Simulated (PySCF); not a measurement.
Structure problem from calculated spectra and properties.

Formula: C7H11FO2.

| Property | Result |
| --- | --- |
| Dipole | 3.43 D [PBE0/def2-SVPD] |
| NMR, other nuclei | isotropic shieldings of nuclei other than C and H, by class: 295 (1 O), 306 (1 O), 379 (1 F) ppm [GIAO CAM-B3LYP/pcSseg-1] |
| 1H NMR | chemical shifts (computed TMS as zero) by class: 4.13 (1 H), 3.50 (3 H), 3.04 (1 H), 2.98 (1 H), 2.67 (1 H), 1.99 (1 H), 1.90 (1 H), 1.73 (1 H), 1.72 (1 H) ppm [GIAO CAM-B3LYP/pcSseg-1] |
| Polarisability | 87.2 au [PBE0/def2-SVPD] |
| Rotational structure | rotational constants A, B, C: 2.229, 0.988, 0.749 GHz [PBE0-D3(BJ)/def2-SVP] |
| 13C NMR | chemical shifts (computed TMS as zero) by class: 88.9 (1 C), 78.5 (1 C), 57.0 (1 C), 48.6 (1 C), 47.4 (1 C), 35.2 (1 C), 34.2 (1 C) ppm [GIAO CAM-B3LYP/pcSseg-1] |
| UV, first state | lowest singlet excitation: 6.97 eV (178 nm, f = 0.026) [TDDFT PBE0/def2-SVPD] |

Electronic properties: PySCF, gas phase, density fitting. Levels stand in brackets. One conformer (not necessarily the lowest) at the PBE0-D3(BJ)/def2-SVP geometry, without solvent, vibrations or thermal averaging. NMR classes are plain means over equivalent atoms (diastereotopic ones count apart unless rotation or inversion swaps them), as if these changed places fast.

**Question.** What is the compound? Reason from the data.

**Answer.** Numbering: `[CH3:1][O:2][C@@H:3]1[CH2:4][C@H:5]([F:6])[CH2:7][C@@H:8]2[O:9][C@H:10]12`. Its formula, C7H11FO2, gives 2 degrees of unsaturation: 2 rings and 0 π bonds in the structure found. 7 carbons fall into 7 classes; from least to most shielded: sp3 C–F carbon [C5] (88.9 ppm), ring sp3 carbon bound to oxygen [C3] (78.5 ppm), methoxy carbon [C1] (57.0 ppm), ring sp3 carbon bound to oxygen [C10] (48.6 ppm), ring sp3 carbon bound to oxygen [C8] (47.4 ppm), ring CH2 carbon [C4] (35.2 ppm), ring CH2 carbon [C7] (34.2 ppm). Hydrogen classes from least to most shielded: 1 H on an sp3 C–F carbon, C5 (4.13 ppm), 3 H on a methoxy carbon, C1 (3.50 ppm, a mean of values up to 0.8 ppm apart in this geometry), 1 H on an sp3 carbon bound to oxygen, C10 (3.04 ppm), 1 H on an sp3 carbon bound to oxygen, C3 (2.98 ppm), 1 H on an sp3 carbon bound to oxygen, C8 (2.67 ppm), 1 H on a ring CH2 carbon, C7 (1.99 ppm), 1 H on a ring CH2 carbon, C7 (1.90 ppm), 1 H on a ring CH2 carbon, C4 (1.73 ppm), 1 H on a ring CH2 carbon, C4 (1.72 ppm). The other shieldings belong to: 295 ppm, epoxide oxygen [O9]; 306 ppm, ether oxygen [O2]; 379 ppm, alkyl fluorine [F6]. The optimised geometry has point group C1 and is an asymmetric top. Structure: `CO[C@@H]1C[C@H](F)C[C@@H]2O[C@@H]21`. Computed isomers that give other values at the same levels: `CC/C(F)=C(/CC)C(=O)O` (rotational constant A: 1.576 GHz; this holds for the one conformer computed); `CCOC1=CCC[C@@H](F)O1` (rotational constant A: 2.396 GHz; this holds for the one conformer computed); `C=C(C)C1(F)OCCCO1` (rotational constant A: 2.398 GHz; this holds for the one conformer computed). The assignments are read from this structure; whether some other isomer fits the data as well wasn't checked. The mirror image fits equally.

Wall times with 21 atoms in the input: CAM-B3LYP/pcSseg-1 NMR shielding, 86 s; PBE0-D3(BJ)/def2-SVP geometry optimisation (4 runs), 3.1 to 5.7 min each; TDDFT PBE0/def2-SVPD, 9.7 min. They ran on one thread of Arm Neoverse V1 or Arm Neoverse V2 (where recorded). Each time covers all that its run computed. Some hosts were shared with other jobs, which can slow a run.
